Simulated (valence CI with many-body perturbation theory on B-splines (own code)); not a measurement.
Results of a calculation; reference values are marked as such.
# Level structure of Fl¹⁰⁸⁺

Method: relativistic CI+MBPT: four valence electrons over a frozen Dirac-Fock core [He], radial functions for each j: 11 s, 11 p, 10 d, 8 f, 5 g, 2 h, with the one-electron correlation potential Σ1 (screened to all orders), the two-electron term Σ2, the three-electron term Σ3, Breit, model QED; selected single and double excitations, second order for the rest, scaled by the run's own slope (own B-spline code, finite nucleus).

No measured spectrum was set against this ion. As an estimate, large intervals hold to a few tenths of a per cent, small ones and those within an open d or f shell to about a per cent. Among the levels kept, up to 1900 cm⁻¹ of a level comes from second order outside the variational space, and about a tenth of that is noise between levels of different J, which matters for small intervals. The start configuration was taken from a lighter ion of the sequence.

Levels 46 to 87 of 87, with energies above the lowest level, (2s^2 2p1/2^2) J=0. "Leading %" is the weight of the configuration and term that name the level; weights of strongly mixed levels are sums over their largest components and can fall short. In the jj column 3d3/2^4 stands for four electrons in 3d with j = 3/2.

| No. | Configuration | Term | J | E (Ry) | Leading % | Second component | g | Leading jj |
| --- | --- | --- | --- | --- | --- | --- | --- | --- |
| 46 | 2s2p²4p | ³P° | 0 | 3198.4 | 55 | 38 % 2s2p²4p ⁵D° |  | 2s 2p1/2^2 4p1/2 (100 %) |
| 47 | 2s2p²4p | ³P° | 1 | 3198.6 | 33 | 19 % 2s2p²4p ⁵D° | 1.253 | 2s 2p1/2^2 4p1/2 (100 %) |
| 48 | 2s²2p4p | ³P | 1 | 3274.2 | 50 | 30 % 2s²2p4p ³S | 1.511 | 2s^2 2p1/2 4p3/2 (100 %) |
| 49 | 2s²2p4p | ³D | 2 | 3274.3 | 50 | 33 % 2s²2p4p ¹D | 1.113 | 2s^2 2p1/2 4p3/2 (100 %) |
| 50 | 2s²2p4d | ³F° | 2 | 3277.5 | 75 | 20 % 2s²2p4d ¹D° | 0.711 | 2s^2 2p1/2 4d3/2 (100 %) |
| 51 | 2s²2p4d | ³D° | 1 | 3278.3 | 50 | 33 % 2s²2p4d ¹P° | 0.842 | 2s^2 2p1/2 4d3/2 (100 %) |
| 52 | 2s²2p3s | ³P° | 2 | 3298.1 | 96 |  | 1.415 | 2s^2 2p3/2 3s (96 %) |
| 53 | 2s²2p3s | ¹P° | 1 | 3299.6 | 66 | 33 % 2s²2p3s ³P° | 1.068 | 2s^2 2p3/2 3s (98 %) |
| 54 | 2s²2p4d | ³F° | 3 | 3300.8 | 44 | 33 % 2s²2p4d ¹F° | 1.069 | 2s^2 2p1/2 4d5/2 (100 %) |
| 55 | 2s²2p4d | ³P° | 2 | 3300.8 | 48 | 35 % 2s²2p4d ³D° | 1.294 | 2s^2 2p1/2 4d5/2 (98 %) |
| 56 | 2s²2p4f | ³G | 3 | 3302.0 | 74 | 19 % 2s²2p4f ¹F | 0.782 | 2s^2 2p1/2 4f5/2 (100 %) |
| 57 | 2s²2p4f | ³F | 2 | 3302.1 | 44 | 33 % 2s²2p4f ¹D | 0.889 | 2s^2 2p1/2 4f5/2 (100 %) |
| 58 | 2s2p²4p | ³P° | 2 | 3310.3 | 38 | 17 % 2s2p²4p ⁵P° | 1.451 | 2s 2p1/2^2 4p3/2 (99 %) |
| 59 | 2s2p²4p | ³D° | 1 | 3310.6 | 28 | 22 % 2s2p²4p ¹P° | 1.171 | 2s 2p1/2^2 4p3/2 (100 %) |
| 60 | 2s²2p3p | ³D | 2 | 3311.3 | 47 | 32 % 2s²2p3p ¹D | 1.089 | 2s^2 2p3/2 3p1/2 (95 %) |
| 61 | 2s²2p3p | ³P | 1 | 3311.4 | 48 | 28 % 2s²2p3p ³S | 1.401 | 2s^2 2p3/2 3p1/2 (94 %) |
| 62 | 2s²2p4f | ³G | 4 | 3312.4 | 42 | 33 % 2s²2p4f ¹G | 1.047 | 2s^2 2p1/2 4f7/2 (100 %) |
| 63 | 2s²2p4f | ³D | 3 | 3312.4 | 54 | 30 % 2s²2p4f ³F | 1.199 | 2s^2 2p1/2 4f7/2 (100 %) |
| 64 | 2s2p²4d | ³D | 1 | 3313.6 | 50 | 32 % 2s2p²4d ⁵F | 0.503 | 2s 2p1/2^2 4d3/2 (100 %) |
| 65 | 2s2p²4d | ³D | 2 | 3313.6 | 30 | 16 % 2s2p²4d ³F | 1.054 | 2s 2p1/2^2 4d3/2 (100 %) |
| 66 | 2s2p²3s | ⁵P | 2 | 3320.0 | 83 | 8 % 2s2p²3s ³P | 1.660 | 2s 2p1/2 2p3/2 3s (99 %) |
| 67 | 2s2p²3s | ³D | 3 | 3322.1 | 66 | 34 % 2s2p²3s ⁵P | 1.343 | 2s 2p1/2 2p3/2 3s (100 %) |
| 68 | 2s2p²3s | ³P | 1 | 3324.8 | 58 | 23 % 2s2p²3s ⁵P | 1.495 | 2s 2p1/2 2p3/2 3s (96 %) |
| 69 | 2s2p²3s | ³D | 2 | 3326.9 | 39 | 38 % 2s2p²3s ³P | 1.133 | 2s 2p1/2 2p3/2 3s (99 %) |
| 70 | 2s2p²3p | ⁵P° | 1 | 3330.6 | 39 | 30 % 2s2p²3p ⁵D° | 1.798 | 2s 2p1/2 2p3/2 3p1/2 (100 %) |
| 71 | 2s2p²3p | ⁵D° | 2 | 3331.1 | 43 | 27 % 2s2p²3p ³D° | 1.255 | 2s 2p1/2 2p3/2 3p1/2 (100 %) |
| 72 | 2s2p²3p | ³D° | 3 | 3332.3 | 32 | 29 % 2s2p²3p ³F° | 1.120 | 2s 2p1/2 2p3/2 3p1/2 (100 %) |
| 73 | 2s2p²3s | ³D | 1 | 3335.3 | 51 | 43 % 2s2p²3s ¹P | 0.712 | 2s 2p1/2 2p3/2 3s (100 %) |
| 74 | 2s2p²3s | ³P | 0 | 3335.7 | 100 |  |  | 2s 2p1/2 2p3/2 3s (100 %) |
| 75 | 2s2p²4d | ³D | 3 | 3336.4 | 40 | 15 % 2s2p²4d ⁵D | 1.295 | 2s 2p1/2^2 4d5/2 (100 %) |
| 76 | 2s2p²3s | ¹D | 2 | 3336.8 | 15 | 15 % 2s2p²4d ³F | 1.086 | 2s 2p1/2^2 4d5/2 (64 %) |
| 77 | 2s2p²3s | ¹D | 2 | 3337.5 | 27 | 22 % 2s2p²3s ³P | 1.104 | 2s 2p1/2 2p3/2 3s (64 %) |
| 78 | 2s2p²4f | ³F° | 3 | 3337.6 | 29 | 16 % 2s2p²4f ³G° | 1.009 | 2s 2p1/2^2 4f5/2 (100 %) |
| 79 | 2s2p²4f | ³F° | 2 | 3337.7 | 47 | 29 % 2s2p²4f ⁵G° | 0.664 | 2s 2p1/2^2 4f5/2 (100 %) |
| 80 | 2s2p²3s | ³P | 1 | 3337.8 | 77 | 14 % 2s2p²3s ⁵P | 1.517 | 2s 2p1/2 2p3/2 3s (99 %) |
| 81 | 2s2p²3p | ³P° | 2 | 3341.9 | 43 | 16 % 2s2p²3p ¹D° | 1.328 | 2s 2p1/2 2p3/2 3p1/2 (99 %) |
| 82 | 2s2p²3p | ³F° | 2 | 3344.6 | 41 | 26 % 2s2p²3p ³D° | 0.899 | 2s 2p1/2 2p3/2 3p1/2 (100 %) |
| 83 | 2s2p²3p | ³D° | 1 | 3344.6 | 58 | 16 % 2s2p²3p ³P° | 0.836 | 2s 2p1/2 2p3/2 3p1/2 (100 %) |
| 84 | 2s2p²3p | ³P° | 0 | 3344.8 | 50 | 28 % 2s2p²3p ⁵D° |  | 2s 2p1/2 2p3/2 3p1/2 (100 %) |
| 85 | 2s2p²4f | ³F° | 4 | 3347.9 | 41 | 16 % 2s2p²4f ⁵D° | 1.217 | 2s 2p1/2^2 4f7/2 (100 %) |
| 86 | 2s2p²4f | ³F° | 3 | 3348.1 | 27 | 21 % 2s2p²4f ³G° | 1.029 | 2s 2p1/2^2 4f7/2 (100 %) |
| 87 | 2s2p²3p | ¹P° | 1 | 3354.6 | 28 | 19 % 2s2p²3p ³D° | 1.090 | 2s 2p1/2 2p3/2 3p1/2 (98 %) |

Cost: the run behind this needed 1.7 min (wall time) on one thread of Arm Neoverse V2. The host was shared with other jobs.
